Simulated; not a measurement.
The gradient vanishes at this geometry of Si2F6, here in D2h symmetry, with two F atoms bridging the Si atoms through long Si–F contacts.

```xyz
8

Si     0.0000     0.0000    -1.0704
Si     0.0000     0.0000     1.0704
F      0.0000     1.2766    -2.0074
F      0.0000    -1.2766    -2.0074
F      0.0000     1.2766     2.0074
F      0.0000    -1.2766     2.0074
F      1.7611     0.0000     0.0000
F     -1.7611     0.0000     0.0000
```
Charge 0, spin multiplicity 1.

### Question
A frequency calculation with PBE-D3(BJ)/def2-TZVP, restricted as run follows. What does it show?

### Answer
Saddle of order 3, 431i, 276i, 106i cm⁻¹. Modes (cm⁻¹): 431i, 276i, 106i, 95, 110, 156, 180, 218, 233, 277, 321, 454 (the lowest ones). The lowest imaginary mode moves mainly F7, F8, Si1, Si2. Stepping along it and relaxing lowers the energy by 85.5 kcal/mol: the atoms rearrange to a network that is three-dimensional, 7 bonds (6 F with 1 neighbour, 2 Si with 4 neighbours), SMILES F[Si](F)(F)[Si](F)(F)F, and the point group is then D3d (minimum). The finite-difference Hessian keeps the D3 coordination weights fixed.
